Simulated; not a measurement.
The lawrencium ion Lr91+, configuration [Ne] 3s2.

All-electron calculation, scalar-relativistic Kohn-Sham, SCAN, spin-polarised, spherical densities, finite nucleus; meta-GGA in the generalised Kohn-Sham scheme; Fermi nuclear charge, rms radius 5.95 fm (estimated from 0.836 A^(1/3) + 0.57 fm). Program: a radial shooting solver on a logarithmic mesh with Libxc functionals.

Energy parts (eV):
part                       energy
total                  -676289.96
kinetic                 908818.39
electron-nucleus      -1618721.03
Hartree                  39907.40
exchange-correlation     -6294.72

Orbitals (lengths in bohr, moments of r in powers of bohr):
orbital,occ.,eigenvalue (eV),<r^4>
1s,2,-163801.4,1.041e-07
2s,2,-39585.51,0.00001273
2p,6,-33321.54,0.00001294
3s,2,-16028.01,0.0003544

The highest occupied level is 3s at -16028.0 eV. Summed over all electrons, <r^2> = 0.05201 bohr^2, which gives a Langevin (diamagnetic) susceptibility term of -0.0412 x 10^-6 cm^3/mol. The density falls to 0.001 e/bohr^3 at r = 0.36 bohr. The electron density at the nucleus is 1.775e+07 e/bohr^3 (large components only).

Timing: the run behind this took 0.83 s on one thread (processor not recorded).
